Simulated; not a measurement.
Series: Si29H36 with surface Si-H replaced by Si-NH2. Gas-phase values, no solvent. Each species was relaxed from one start; no search for lower structures was made at this level. All members: neutral, multiplicity 1. Level: PBE0-D3(BJ)/def2-SVP // PBE-D3(BJ)/def2-SVP, beside PBE-D3(BJ)/def2-SVP at the same geometries.  Orbital energies are measured against the vacuum level.

```json
[
 {"species": "Si29H36 nanodot", "LUMO, PBE (eV)": "-2.43", "LUMO, PBE0-D3(BJ) (eV)": "-1.82"},
 {"species": "Si29H35(NH2)1 nanodot, groups spread as far apart as possible", "LUMO, PBE (eV)": "-2.38", "LUMO, PBE0-D3(BJ) (eV)": "withheld"},
 {"species": "Si29H34(NH2)2 nanodot, groups spread as far apart as possible", "LUMO, PBE (eV)": "-2.35", "LUMO, PBE0-D3(BJ) (eV)": "-1.75"},
 {"species": "Si29H32(NH2)4 nanodot, groups spread as far apart as possible", "LUMO, PBE (eV)": "-2.25", "LUMO, PBE0-D3(BJ) (eV)": "-1.66"},
 {"species": "Si29H30(NH2)6 nanodot, groups spread as far apart as possible", "LUMO, PBE (eV)": "-2.21", "LUMO, PBE0-D3(BJ) (eV)": "-1.62"},
 {"species": "Si29H27(NH2)9 nanodot, groups spread as far apart as possible", "LUMO, PBE (eV)": "-2.18", "LUMO, PBE0-D3(BJ) (eV)": "-1.58"}
]
```

### Question
Fit y = a + b·x, y being the LUMO at the first level, to the 5 complete rows by least squares, with x = the PBE value in eV. Give a, b and the rms residual, and predict the withheld value.

### Answer
Means of the 5 rows: x̄ = -2.284, ȳ = -1.686 eV. Σ(x − x̄)² = 0.04312 and Σ(x − x̄)(y − ȳ) = 0.04058, so b = 0.941 and a = ȳ − b·x̄ = 0.463 eV. The rms residual is 0.005 eV. At x = -2.38 the line gives -1.78 eV. The run for Si29H35(NH2)1 nanodot, groups spread as far apart as possible gave -1.77 eV, so the line is off by 0.01 eV, within twice the rms residual.

Codes: unnamed code.
